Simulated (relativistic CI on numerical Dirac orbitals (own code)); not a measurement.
Judd-Ofelt analysis for Cf⁴⁺

These numbers are calculated, not measured: Dirac-Coulomb-Breit CI, separate exchange-only KLI orbitals for each configuration, model QED, valence Slater integrals scaled by 0.85 (own radial code, finite nucleus).

Configuration 5f8 alone, in intermediate coupling. Take Ω₂ = 8.0, Ω₄ = 3.6, Ω₆ = 4.16 (10⁻²⁰ cm²) and refractive index n = 1.59 as given. A_ED = 64π⁴e²ν³ n(n² + 2)²/[27h(2J + 1)] Σ Ω_λ |U^λ|², in Gaussian units with ν in cm⁻¹, and A_MD is n³ times the free-ion magnetic-dipole rate; a dash marks a rate that is forbidden or under 2 % of the level's free-ion decay.

Emitting level 5L_10 at 21894 cm⁻¹ (radiative decay alone: multiphonon quenching in a host is left out, and the level can lie too high or too low):

```
  To  ν (cm⁻¹)  U² squared  U⁴ squared  U⁶ squared  Free-ion A(M1) (s⁻¹)
7F_6     21894      0.0000      0.0003      0.4061                     -
7F_4     17007      0.0000      0.0000      0.4584                     -
7F_5     16028      0.0000      0.0000      0.0088                     -
7F_3     13014      0.0000      0.0000      0.0000                     -
7F_2     12576      0.0000      0.0000      0.0000                     -
7F_1     10596      0.0000      0.0000      0.0000                     -
7F_0     10346      0.0000      0.0000      0.0000                     -
3H_6      4756      0.0000      0.0293      0.7114                     -
7F_4      3914      0.0000      0.0000      0.4461                     -
```

(1) Give the rates, branching ratios and the radiative lifetime.

## Answers

(1) The rates are:

```tsv
To	λ (nm)	A_ED (s⁻¹)	A_MD (s⁻¹)	β (%)
7F_6	457	2210	0	64.0
7F_4	588	1170	0	33.8
7F_5	624	18.8	0	0.5
7F_3	768	0	0	0.0
7F_2	795	0	0	0.0
7F_1	944	0	0	0.0
7F_0	967	0	0	0.0
3H_6	2102	41.2	0	1.2
7F_4	2555	13.9	0	0.4
```

τ_rad = 2.89e-04 s. Computed level positions enter as ν³, so measured ones would change the rates. For the strongest line (457 nm) and an assumed effective width Δλ = 6.3 nm (300 cm⁻¹), the Füchtbauer-Ladenburg formula σ = λ⁴A/(8πcn²Δλ) gives a peak emission cross-section of 0.81 × 10⁻²⁰ cm².

Run time: the run behind this took 0.22 s of wall time on one thread (processor not recorded).
